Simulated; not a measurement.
Values are calculated unless marked as measured or tabulated.
Kinetic energies: the exact non-interacting value of the Kohn-Sham orbitals and orbital-free approximations, as 100 (|E| - |E exact|)/|E exact|, negative where the magnitude is too small. Species: La3+ [Xe]; Fe25+ 1s1. Level of theory: non-relativistic Kohn-Sham, exchange-only B88, spin-polarised, spherical densities, point nucleus (a radial shooting solver on a logarithmic mesh with Libxc functionals). Every spin shell is full or empty, so the densities are truly spherical. Functionals are evaluated on that one density, not self-consistently.

| functional | La3+ | Fe25+ |
|---|---|---|
| exact (hartree) | 8219.87 | 337.929 |
| Thomas-Fermi | -5.14 | -8.24 |
| von Weizsacker | -60.17 | 0.00 |
| TF + vW | +34.70 | +91.76 |
| TF + vW/9 | -0.71 | +2.87 |
| LC94 | +0.02 | +2.35 |
| Thakkar | -0.66 | +2.55 |
| LKT | +18.22 | +62.77 |
| PG1 | +14.27 | +55.47 |
| DePristo-Kress | -0.15 | +3.08 |

Timing: of two timed runs behind this, the shorter needed 0.08 s of wall time and the longer 0.31 s, on one thread (processor not recorded).
